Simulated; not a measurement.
Results of a calculation; reference values are marked as such.
Species: O+. Configuration: [He] 2s1 2p3 3p1 (not the ground configuration). Code: a radial shooting solver on a logarithmic mesh with Libxc functionals. Model: scalar-relativistic Kohn-Sham, MS2 meta-GGA, spin-unpolarised, spherical densities, finite nucleus; meta-GGA in the generalised Kohn-Sham scheme; Fermi nuclear charge, rms radius 2.6991 fm.

Local quantities along the radius. ELF = 1/(1 + alpha^2) is the electron localisation function; alpha = (tau - tau_W)/tau_unif compares the Pauli kinetic energy density with that of the uniform gas. tau is taken from the large components.

```
   r/bohr * ELF (the largest magnitude, 1, reaches the edge; | marks zero)
  0.01022 |                                                      *
  0.01153 |                                                      *
    0.013 |                                                      *
  0.01465 |                                                      *
  0.01665 |                                                      *
  0.01878 |                                                      *
  0.02117 |                                                      *
  0.02387 |                                                      *
  0.02691 |                                                      *
  0.03059 |                                                      *
  0.03449 |                                                      *
  0.03889 |                                                      *
  0.04384 |                                                      *
  0.04983 |                                                      *
  0.05618 |                                                      *
  0.06335 |                                                      *
  0.07142 |                                                      *
  0.08053 |                                                      *
  0.09153 |                                                      *
   0.1032 |                                                      *
   0.1164 |                                                      *
   0.1312 |                                                      *
   0.1479 |                                                      *
   0.1681 |                                                     *
   0.1895 |                                                    *
   0.2137 |                                                 *
    0.241 |                                           *
   0.2717 |                              *
   0.3088 |                *
   0.3482 |        *
   0.3925 |      *
   0.4426 |      *
    0.499 |         *
   0.5672 |                 *
   0.6395 |                         *
    0.721 |                                *
   0.8129 |                                     *
   0.9166 |                                       *
    1.042 |                                       *
    1.175 |                                     *
    1.324 |                                 *
    1.493 |                         *
    1.684 |             *
    1.913 |   *
    2.157 |*
    2.432 |*
    2.743 |*
    3.117 |   *
    3.514 |       *
    3.963 |           *
    4.468 |           *
    5.037 |          *
    5.725 |       *
    6.455 |   *
    7.278 | *
    8.206 |*
    9.252 *
    10.52 *
    11.86 *
```

On this mesh the ELF has minima near r = 0.39, 2.4 bohr, which separate the shells, and maxima near 1.0 (0.72), 4.5 (0.23).

Self-consistent cycle (total energy in hartree, residual of the potential): 1: -72.902398, 7e-01; 2: -72.937998, 5e-01; 3: -72.961492, 8e-02; 4: -72.961812, 8e-03; 5: -72.961820, 3e-03; 6: -72.961822, 2e-04; 7: -72.961822, 3e-05; 8: -72.961822, 3e-05; 9: -72.961822, 3e-05; 10: -72.961822, 2e-05; 11: -72.961822, 5e-06; 12: -72.961822, 7e-06; 13: -72.961822, 6e-06; 14: -72.961822, 3e-06; 15: -72.961822, 1e-06; 16: -72.961822, 2e-07.

Time and hardware: the run behind this took 0.07 s on one thread (processor not recorded).
